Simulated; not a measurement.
All-electron atom: the actinium ion Ac50+ in [Kr] 4d3.

All-electron calculation, Dirac Kohn-Sham, BP86, spin-unpolarised, spherical densities, point nucleus; open shells fill j = l - 1/2 first. Program: a radial shooting solver on a logarithmic mesh with Libxc functionals.

Energy parts (hartree):
part                       energy
total                 -23990.3298
kinetic                29305.1414
electron-nucleus      -57752.1179
Hartree                 4805.3285
exchange-correlation    -348.6818

Orbitals (lengths in bohr, moments of r in powers of bohr):
| orbital | occ. | eigenvalue (hartree) | <r^2> | <r> | <1/r> |
|---|---|---|---|---|---|
| 1s1/2 | 2 | -4022.860 | 0.0002867 | 0.01431 | 116.1 |
| 2s1/2 | 2 | -818.5856 | 0.004244 | 0.05937 | 29.14 |
| 2p1/2 | 2 | -791.9242 | 0.002946 | 0.04829 | 29.03 |
| 2p3/2 | 4 | -672.2931 | 0.004111 | 0.05809 | 21.95 |
| 3s1/2 | 2 | -271.7135 | 0.02686 | 0.1529 | 10.76 |
| 3p1/2 | 2 | -259.9376 | 0.02417 | 0.1438 | 10.65 |
| 3p3/2 | 4 | -231.8565 | 0.02992 | 0.1606 | 8.793 |
| 3d3/2 | 4 | -213.5003 | 0.02243 | 0.1386 | 8.673 |
| 3d5/2 | 6 | -207.6629 | 0.02395 | 0.1436 | 8.287 |
| 4s1/2 | 2 | -125.3288 | 0.1078 | 0.3093 | 5.079 |
| 4p1/2 | 2 | -120.1111 | 0.1055 | 0.3047 | 4.994 |
| 4p3/2 | 4 | -110.9858 | 0.1232 | 0.3297 | 4.357 |
| 4d3/2 | 3 | -102.9777 | 0.1149 | 0.3167 | 4.236 |
| 4d5/2 | 0 | -101.0856 | 0.1198 | 0.3235 | 4.104 |

The highest occupied level is 4d3/2 at -2802.2 eV. Summed over all electrons, <r^2> = 1.751 bohr^2, which gives a Langevin (diamagnetic) susceptibility term of -1.39 x 10^-6 cm^3/mol.

Run time: the run behind this needed 0.15 s of wall time on one thread (processor not recorded).
